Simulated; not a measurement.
C₃H₆FeN₃O₃, that is mer-[Fe(H2O)3(CN)3]- with one electron fewer. Charge 0, multiplicity 2. Geometry PBE0-D4/def2-SVPD, that of the charge -1 singlet; atoms count from 1.

```xyz
16

Fe    0.047   -0.102   -0.017
O    -0.322    1.624    1.082
H     0.581    1.972    1.088
H    -0.457    1.209    1.943
O     0.370   -1.833   -1.110
H    -0.392   -2.329   -0.784
H     1.122   -2.159   -0.597
O    -0.990    0.772   -1.632
H    -0.353    1.455   -1.882
H    -1.740    1.207   -1.212
C     1.026   -0.859    1.438
N     1.636   -1.343    2.311
C    -1.664   -0.867    0.567
N    -2.721   -1.311    0.799
C     1.580    0.876   -0.758
N     2.277    1.688   -1.236
```

(1) Estimate the Mulliken populations from the PBE/def2-TZVPD orbitals of the program.

(2) Where does the spin sit?

(3) And the Mayer bond orders between heavy atoms (over 0.3)?

## Answers

(1) 
| atom | charge (e) | spin (α − β) | d electrons |
| --- | --- | --- | --- |
| Fe1 | -0.09 | 1.03 | 6.50 |
| O2 | -0.42 | -0.02 | – |
| H3 | 0.35 | 0.00 | – |
| H4 | 0.35 | 0.00 | – |
| O5 | -0.45 | -0.02 | – |
| H6 | 0.34 | 0.00 | – |
| H7 | 0.35 | 0.00 | – |
| O8 | -0.54 | -0.01 | – |
| H9 | 0.34 | 0.00 | – |
| H10 | 0.32 | 0.00 | – |
| C11 | 0.18 | -0.09 | – |
| N12 | -0.28 | 0.09 | – |
| C13 | 0.13 | -0.05 | – |
| N14 | -0.33 | 0.06 | – |
| C15 | 0.08 | -0.04 | – |
| N16 | -0.31 | 0.05 | – |
Mulliken values depend strongly on the basis. With diffuse functions, as here, like atoms can get unlike values, and bond orders can come out too low or too high.

(2) Summed by element: Fe 1.03, O -0.05, H 0.01, C -0.18, N 0.19, of 1 unpaired in all. Largest on single atoms: Fe1 1.03, C11 -0.09, N12 0.09.

(3) Fe1–O2 0.41 (2.08 Å); Fe1–O5 0.67 (2.07 Å); Fe1–O8 0.43 (2.11 Å); Fe1–C11 0.93 (1.91 Å); Fe1–C13 0.86 (1.96 Å); Fe1–C15 0.81 (1.96 Å); C11–N12 2.17 (1.17 Å); C13–N14 2.17 (1.17 Å); C15–N16 2.24 (1.17 Å).
